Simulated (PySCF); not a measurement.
Two species compared at the same levels of theory.

First species: C4H8F3NSi2.
SMILES: `C#CC[SiH2]N[SiH2]C(F)(F)F`

Second species: C7H13P.
Numbering: `[CH3:1][CH:2]([CH3:3])[C:4]1=[CH:5][CH2:6][PH:7][CH2:8]1` (hydrogens: H9, H10, H11 on C1; H12 on C2; H13, H14, H15 on C3; H16 on C5; H17, H18 on C6; H19 on P7; H20, H21 on C8)

Levels: PBE0/pcSseg-1 for HOMO energy, LUMO energy and HOMO–LUMO gap. Geometries: GFN2-xTB. Each species is one conformer at its optimised geometry, gas phase, non-relativistic unless stated; the electronic structure was computed with PySCF and density fitting.

The conformers computed, where there is a choice (atom-mapped SMILES and torsion angles):
- `[CH:1]#[C:2][CH2:3][SiH2:4][NH:5][SiH2:6][C:7]([F:8])([F:9])[F:10]`: C2–C3–Si4–N5 178°, C3–Si4–N5–Si6 180°, Si4–N5–Si6–C7 -11°, N5–Si6–C7–F8 -63°

The conformers of `CC(C)C1=CCPC1` aren't listed.

```csv
property,column X,column Y
HOMO energy,-7.62 eV,-6.69 eV
LUMO energy,-0.13 eV,0.42 eV
HOMO–LUMO gap,7.49 eV,7.11 eV
```

(1) Which column belongs to which species?

(2) How does each property change from the first species to the second?

## Answers

(1) Column X is the first species and column Y the second. The first has 18 atoms and 94 electrons, the second 21 and 70.

(2) HOMO energy +0.93 eV; LUMO energy +0.55 eV; HOMO–LUMO gap -0.38 eV.

Time and hardware: of two timed runs behind this (PBE0/pcSseg-1 NMR shielding; inputs of 18 to 21 atoms), the shorter needed 38 s of wall time and the longer 72 s, on one thread of Arm Neoverse V1. The hosts were shared, so the times are rough.
